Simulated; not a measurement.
Species: Cn. Configuration: [Rn] 5f14 6d10 7s2 (a chosen configuration; the ground configuration is not known).

All-electron calculation, scalar-relativistic Kohn-Sham, PBE, spin-polarised, spherical densities, finite nucleus; Fermi nuclear charge, rms radius 6.07 fm (estimated from 0.836 A^(1/3) + 0.57 fm). Program: a radial shooting solver on a logarithmic mesh with Libxc functionals.

Energy parts (eV):
total: -1276460.92
kinetic: 1689040.38
electron-nucleus: -3401902.01
Hartree: 454977.75
exchange-correlation: -18577.04

Orbitals (lengths in bohr, moments of r in powers of bohr):
orbital  occ.  eigenvalue (eV)   <1/r>
1s          2        -192146.8   187.1
2s          2        -39109.15   44.17
2p          6        -29387.67   31.38
3s          2        -10474.38   15.73
3p          6        -7880.917   12.28
3d         10        -6304.534   11.04
4s          2        -2984.879   6.875
4p          6        -2145.792   5.581
4d         10        -1546.063   4.990
4f         14        -989.2375   4.629
5s          2        -768.8432   3.255
5p          6        -489.9152   2.658
5d         10        -271.8617   2.269
5f         14         -72.5490   1.829
6s          2        -135.6070   1.477
6p          6         -61.1405   1.129
6d         10          -8.0898  0.7445
7s          2          -9.2657  0.5183

The highest occupied level is 6d at -8.090 eV. The density falls to 0.001 e/bohr^3 at r = 4.30 bohr. Summed over all electrons, <r^2> = 78.12 bohr^2, which gives a Langevin (diamagnetic) susceptibility term of -61.9 x 10^-6 cm^3/mol.

The run behind this took 0.37 s on one thread (processor not recorded).
